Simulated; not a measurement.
GaCp* (C₁₀H₁₅Ga), 26 atoms. Hardware: 4 threads of Arm Neoverse V2 on a shared host.

The 6-31G sets use Cartesian d functions. Correlated methods freeze 19 core orbitals; core or outer-core shells of Ga are correlated, in sets that lack core-valence functions.

How many basis functions does each of these runs have, and roughly what does it cost? PBE-D4/def2-TZVP, charge 0 triplet at the geometry of the charge 0 singlet, energy, from earlier orbitals; BHLYP-D4/def2-TZVP, charge 1 doublet at the geometry of the charge 0 singlet, energy, from earlier orbitals; PBE0-D4/def2-TZVP, charge 1 doublet at the geometry of the charge 0 singlet, energy; HF/6-31G, charge 0 singlet, energy; RPA@PBE/def2-SVP, charge 0 singlet, energy, from earlier orbitals; PBE-D4/def2-TZVP, charge -1 doublet at the geometry of the charge 0 singlet, energy, from earlier orbitals; PBE0-D4/def2-TZVP, charge 0 triplet at the geometry of the charge 0 singlet, energy; PBE0-D4/def2-TZVP, charge 0 singlet, energy, from earlier orbitals; MP2/def2-SVP, charge 0 singlet, energy, from earlier orbitals; PBE-D4/def2-TZVP, charge 0 singlet, energy, from earlier orbitals; PBE0-D4/def2-TZVP, charge -1 doublet at the geometry of the charge 0 singlet, energy; BHLYP-D4/def2-TZVP, charge -1 doublet at the geometry of the charge 0 singlet, energy, from earlier orbitals.

Other jobs shared the machine, so times can vary by a factor of up to 3. A dash marks memory too small to be measured apart from the calling script's.

```
                                                                                                         run  functions  fitting or Cholesky vectors  wall time  peak host memory (GiB)
                                                                          HF/6-31G, charge 0 singlet, energy        149                         2000      2.5 s                       –
                                               MP2/def2-SVP, charge 0 singlet, energy, from earlier orbitals        247                         2573      9.5 s                    0.96
                                           PBE-D4/def2-TZVP, charge 0 singlet, energy, from earlier orbitals        448                         2828       12 s                     1.2
                                           RPA@PBE/def2-SVP, charge 0 singlet, energy, from earlier orbitals        247                         2573       20 s                    0.91
                                          PBE0-D4/def2-TZVP, charge 0 singlet, energy, from earlier orbitals        448                         2873       24 s                     2.5
   PBE-D4/def2-TZVP, charge 0 triplet at the geometry of the charge 0 singlet, energy, from earlier orbitals        448                         2828       66 s                     1.6
  PBE-D4/def2-TZVP, charge -1 doublet at the geometry of the charge 0 singlet, energy, from earlier orbitals        448                         2828    1.7 min                     1.6
BHLYP-D4/def2-TZVP, charge -1 doublet at the geometry of the charge 0 singlet, energy, from earlier orbitals        448                         3051    2.5 min                     4.6
 BHLYP-D4/def2-TZVP, charge 1 doublet at the geometry of the charge 0 singlet, energy, from earlier orbitals        448                         3051    2.7 min                     4.6
                         PBE0-D4/def2-TZVP, charge 0 triplet at the geometry of the charge 0 singlet, energy        448                         3051    2.8 min                     4.2
                         PBE0-D4/def2-TZVP, charge 1 doublet at the geometry of the charge 0 singlet, energy        448                         3051    3.1 min                     4.3
                        PBE0-D4/def2-TZVP, charge -1 doublet at the geometry of the charge 0 singlet, energy        448                         3051    3.4 min                     4.3
```
